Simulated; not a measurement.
CH$_{3}$F$_{2}$In, SMILES `F[CH](F)[InH2]`. Charge 0, multiplicity 1. In: def2 effective core potential.

Z-matrix (Å, degrees):
```
C
F 1 1.371
In 1 2.215 2 109.5
F 1 1.371 2 107.0 3 118.5
H 1 1.095 2 106.6 3 -127.7
H 3 1.723 1 118.8 2 -121.9
H 3 1.718 1 116.9 2 58.2
```

Task: What are the harmonic wavenumbers in cm⁻¹ at PBE0-D4/def2-TZVP (finite differences of forces, unscaled)? (An estimate is asked.)

Result: The calculation gave: 29, 150, 194, 319, 517, 534, 555, 597, 1038, 1091, 1297, 1364, 1820, 1839, 3047.

Task: Is this a minimum?

Result: Yes, all 15 modes are real.

Task: Give the ideal-gas thermochemistry at 298.15 K and 1 bar (rigid rotor, harmonic oscillator; point group Cs, symmetry number 1).

Result: Zero-point energy 86.1 kJ/mol; H(298) − E = 104.7 kJ/mol; entropy 345.2 J/(mol·K), of which translation 172.7, rotation 112.0, vibration 60.5; G(298) − E = 1.8 kJ/mol. Modes under 100 cm⁻¹ are hindered rotations or soft bends, so the harmonic entropy is rough.

Wall times of runs on this molecule (7 atoms): PBE0-D4/def2-TZVP vibrational analysis, 99 s; PBE0-D4/def2-TZVP relaxation, 1.8 min. They ran on 2 threads of Arm Neoverse V2. The hosts were shared, and the program was a development build.
